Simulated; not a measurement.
Several starts with the same atoms were relaxed. Ge(CH3)(OH)3. Multiplicity 1 throughout.

Calculation: PBE0/def2-TZVP, restricted.

|  | start | first stationary point | final structure | point group | ΔE (kcal/mol) |
|---|---|---|---|---|---|
| A | square planar, trans C/O, O/O | minimum | same bonds, tetrahedral | C3 | 0.0 |
| B | seesaw, trans C/O | minimum | same bonds, tetrahedral | C3 | 0.0 |
| C | trigonal monopyramidal, O at the apex | minimum | same bonds, tetrahedral | C3 | 0.0 |
| D | square pyramidal with the centre at the apex | minimum | same bonds, tetrahedral | C3 | 0.0 |
| E | square pyramidal with the centre at the apex | minimum | same bonds, tetrahedral | C3 | 0.0 |
| F | square planar, trans C/O, O/O | minimum | same bonds, tetrahedral | C3 | 0.0 |
| G | tetrahedral | saddle of order 2 (Cs; tetrahedral; against the end: another conformation, C–Ge–O–H torsions 0/154° against 129°) | same bonds, tetrahedral | C3 | 0.0 |

A symmetric start tends to keep its symmetry and may stop on a saddle point; such points were followed down their imaginary modes. ΔE is the electronic energy of the final structure above the lowest one found. Bonds are judged by distance (1.2 times the sum of covalent radii, 1.32 for bridging hydrogen, 1.5 where pieces are held stiffly; atoms across a flat four-ring of two O, N, S or halogen bridges, and doubly bridged s-block atoms, are not joined). These are local relaxations, not a global search.
